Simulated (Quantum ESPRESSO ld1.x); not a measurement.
ld1.x (Quantum ESPRESSO 7.5) input

```
 &input
    atom='Am',
    iswitch=1,
    rel=1,
    lsd=1,
    dft='SLA-VWN',
    config='[Ne] 3s2 3p4',
    verbosity='high',
    prefix='ld1',
    max_out_wfc=37,
    file_charge='ld1.rho',
 /
```

Command: `OMP_NUM_THREADS=1 ld1.x < ld1.in > ld1.out`

It prints:

```
     Program LD1 v.7.5 starts

     --------------------------- All-electron run ----------------------------

     scalar relativistic calculation

     atomic number is 95.00
     dft =SLA-VWN   lsd =1 sic =0 latt =0  beta=0.20 tr2=1.0E-14
     Exchange-correlation= SLA-VWN
                           (   1   2   0   0   0   0   0)
     mesh =2145 r(mesh) =  99.29777 a.u. xmin = -8.00 dx = 0.00800
     1 Ry =  13.60569312 eV, c = 137.03599908

     n l     nl                  e(Ry)          e(Ha)          e(eV)
     1 0     1S 1( 1.00)   -9772.468865402   -4886.234432701-132961.2124367
     2 0     2S 1( 1.00)   -2271.740100823   -1135.870050411 -30908.5986670
     2 1     2P 1( 3.00)   -1959.869164684    -979.934582342 -26665.3784159
     3 0     3S 1( 1.00)    -904.367321770    -452.183660885 -12304.5442505
     3 1     3P 1( 3.00)    -815.024268006    -407.512134003 -11088.9700783
     1 0     1S 2( 1.00)   -9771.637224260   -4885.818612130-132949.8973825
     2 0     2S 2( 1.00)   -2271.060874614   -1135.530437307 -30899.3573236
     2 1     2P 2( 3.00)   -1959.023450685    -979.511725343 -26653.8718908
     3 0     3S 2( 1.00)    -902.388384162    -451.194192081 -12277.6194327
     3 1     3P 2( 1.00)    -813.057227088    -406.528613544 -11062.2071232

     final scf error:  5.5E-15 reached in  14 iterations

     Etot =  -44310.017235 Ry,  -22155.008617 Ha, -602868.496773 eV
     Total magnetization:    2.00 Bohr mag.

     Ekin =   55648.379708 Ry,   27824.189854 Ha,  757134.777103 eV
     Encl = -103068.634635 Ry,  -51534.317317 Ha,-1402320.213446 eV
     Eh   =    3545.394114 Ry,    1772.697057 Ha,   48237.544315 eV
     Exc  =    -435.156422 Ry,    -217.578211 Ha,   -5920.604745 eV

     normalization and overlap integrals

     s(1S/1S) =  1.000000  <r> =   0.0130  <r2> =    0.0002  r(max) =   0.0076
     s(1S/2S) = -0.059230
     s(1S/3S) = -0.027389
     s(2S/2S) =  1.000000  <r> =   0.0541  <r2> =    0.0035  r(max) =   0.0459
     s(2S/3S) = -0.018276
     s(2P/2P) =  1.000000  <r> =   0.0507  <r2> =    0.0031  r(max) =   0.0394
     s(2P/3P) = -0.013763
     s(3S/3S) =  1.000000  <r> =   0.1326  <r2> =    0.0201  r(max) =   0.1257
     s(3P/3P) =  1.000000  <r> =   0.1347  <r2> =    0.0210  r(max) =   0.1267
     s(1S/1S) =  1.000000  <r> =   0.0130  <r2> =    0.0002  r(max) =   0.0076
     s(1S/2S) = -0.059233
     s(1S/3S) = -0.027379
     s(2S/2S) =  1.000000  <r> =   0.0541  <r2> =    0.0035  r(max) =   0.0459
     s(2S/3S) = -0.018271
     s(2P/2P) =  1.000000  <r> =   0.0507  <r2> =    0.0031  r(max) =   0.0394
     s(2P/3P) = -0.013756
     s(3S/3S) =  1.000000  <r> =   0.1326  <r2> =    0.0201  r(max) =   0.1257
     s(3P/3P) =  1.000000  <r> =   0.1348  <r2> =    0.0210  r(max) =   0.1267

     ------------------------ End of All-electron run ------------------------
```

Run on one thread of a shared host, so times are rough (Intel(R) Xeon(R) Processor @ 2.60GHz): 0.63 s of CPU time, 1 s wall, 14 iterations on 2145 mesh points.
